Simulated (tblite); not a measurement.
Compound: 2,3-dimethylpyrazine, C6H8N2.
Bonds: C1–C2, C2–N3 (aromatic), N3–C4 (aromatic), C4–C5 (aromatic), C5–N6 (aromatic), N6–C7 (aromatic), C7–C8, C2–C7 (aromatic). Hydrogens: H9, H10, H11 on C1; H12 on C4; H13 on C5; H14, H15, H16 on C8.

Computed with GFN2-xTB (tblite), gas phase: Langevin dynamics at 400 K from the optimised GFN2-xTB geometry, time step 0.5 fs, friction 0.01 fs⁻¹, 2000 steps.

Start geometry:
```
atom  x, y, z in Å
C1     -1.228    1.533    0.409
C2     -0.033    0.646    0.283
N3      1.115    1.102    0.763
C4      2.184    0.325    0.665
C5      2.111   -0.927    0.078
N6      0.968   -1.392   -0.407
C7     -0.108   -0.624   -0.314
C8     -1.386   -1.165   -0.863
H9     -0.941    2.457    0.901
H10    -1.637    1.760   -0.575
H11    -2.005    1.040    0.991
H12     3.105    0.725    1.066
H13     2.969   -1.577   -0.011
H14    -1.770   -0.512   -1.646
H15    -1.212   -2.155   -1.273
H16    -2.139   -1.226   -0.078
```

The statistics below take the 31 frames saved every 25 fs from 250 to 1000 fs; their kinetic temperature (all 3N coordinates) averages 435 K.

Problem. Give the mean, spread and extremes of the bond lengths.

Solution. 
```tsv
bond	start (Å)	mean (Å)	standard deviation (Å)	shortest (Å)	longest (Å)
C1–C2	1.493	1.501	0.028	1.453	1.559
C2–N3	1.325	1.324	0.031	1.278	1.395
N3–C4	1.325	1.331	0.024	1.280	1.401
C4–C5	1.384	1.391	0.026	1.353	1.458
C5–N6	1.326	1.326	0.032	1.266	1.419
N6–C7	1.325	1.326	0.025	1.269	1.369
C7–C8	1.493	1.509	0.034	1.433	1.572
C2–C7	1.405	1.407	0.029	1.342	1.462
C1–H9	1.086	1.092	0.035	1.023	1.160
C1–H10	1.089	1.094	0.032	1.024	1.162
C1–H11	1.089	1.102	0.051	1.019	1.192
C4–H12	1.081	1.088	0.033	1.035	1.174
C5–H13	1.081	1.084	0.031	1.024	1.153
C8–H14	1.089	1.092	0.023	1.058	1.127
C8–H15	1.086	1.093	0.040	1.036	1.181
C8–H16	1.089	1.095	0.048	1.020	1.189
```

Problem. Give the same statistics for bond angles, one of each kind among heavy atoms.

Solution. 
```tsv
angle	start (°)	mean (°)	standard deviation (°)	smallest (°)	largest (°)
C1–C2–N3	117.3	116.5	3.8	108.1	123.6
C1–C2–C7	122.0	123.1	3.7	116.6	131.3
N3–C2–C7	120.7	120.0	2.7	114.2	124.7
C2–N3–C4	118.1	118.5	2.9	113.3	124.4
N3–C4–C5	121.2	120.5	3.3	114.0	129.2
```

Problem. How far does each atom move about its mean position (frames aligned on the start, all atoms weighted alike), and what rms force does it feel?

Solution. 
| atom | rms displacement (Å) | rms force (eV/Å) |
| --- | --- | --- |
| C1 | 0.11 | 2.25 |
| C2 | 0.12 | 2.18 |
| N3 | 0.19 | 2.01 |
| C4 | 0.15 | 1.88 |
| C5 | 0.13 | 2.33 |
| N6 | 0.18 | 2.07 |
| C7 | 0.12 | 2.24 |
| C8 | 0.12 | 2.48 |
| H9 | 0.89 | 1.22 |
| H10 | 0.87 | 1.19 |
| H11 | 0.90 | 1.64 |
| H12 | 0.32 | 1.19 |
| H13 | 0.30 | 1.15 |
| H14 | 0.29 | 0.97 |
| H15 | 0.28 | 1.34 |
| H16 | 0.31 | 1.56 |

The displacements run from 0.11 to 0.90 Å, the largest at H11.

Problem. How widely does the potential energy scatter, against a harmonic estimate?

Solution. Mean 0.81 eV above the start, standard deviation 0.151 eV, range 0.48 to 1.17 eV. For 42 classical harmonic modes at 400 K the canonical values are 42kT/2 = 0.72 eV and kT·√(42/2) = 0.158 eV.

The run is classical and short, so these are rough statistics of one trajectory.

The cost below is that of the whole dynamics run. Hardware: one thread of an Arm Neoverse V1, no GPU, on a shared host. Cost: 11 s of wall time, 0.18 GiB resident at most.
